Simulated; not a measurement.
Start from `CC/C=[CH]/[AlH2]` and change one atom or group to get `CC/C=C/[SiH3]`.

PBE0-D4/def2-TZVP geometries, multiplicity 1. Each molecule was computed in one conformer, which needn't be the lowest.

```
                                          property  `CC/C=[CH]/[AlH2]`
             HOMO energy (ωB97M-V/def2-TZVPP) / eV               -9.85
               HOMO energy (B3LYP/def2-TZVPP) / eV               -7.42
                 HOMO energy (PBE/def2-TZVPP) / eV               -6.60
                LUMO energy (PBE0/def2-TZVPP) / eV               -1.47
             LUMO energy (ωB97M-V/def2-TZVPP) / eV                0.20
size of the dipole moment (ωB97M-V/def2-TZVPP) / D                1.51
```

Q: What does the change do to each property? (Best estimate.)

A: the program gave:
```csv
property,`CC/C=C/[SiH3]`,shift
HOMO energy (ωB97M-V/def2-TZVPP) / eV,-9.74,0.11
HOMO energy (B3LYP/def2-TZVPP) / eV,-7.31,0.11
HOMO energy (PBE/def2-TZVPP) / eV,-6.44,0.16
LUMO energy (PBE0/def2-TZVPP) / eV,-0.22,1.25
LUMO energy (ωB97M-V/def2-TZVPP) / eV,1.83,1.63
size of the dipole moment (ωB97M-V/def2-TZVPP) / D,1.41,-0.10
```

With PBE0 the HOMO rises by 0.12 eV and the LUMO rises by 1.25 eV, so the gap widens by about 1.13 eV. PBE moves the HOMO by 0.16 eV and ωB97M-V by 0.11 eV. Dipoles are sizes alone; their direction can turn.

B3LYP here is the variant with VWN-RPA as its local correlation; programs differ in this.

Positive LUMOs are unbound, so they and the gaps depend on the basis.

Wall-clock times of runs on species here (14 to 15 atoms): PBE0-D4/def2-TZVPP single point (2 runs), 3.4 to 4.5 s each; wB97M-V/def2-TZVPP single point (2 runs), 14 to 17 s each; PBE0-D4/def2-TZVP relaxation (2 runs), 31 to 46 s each. They ran on 4 threads of Arm Neoverse V1. The hosts were shared, so the times are rough. The program was a development build.
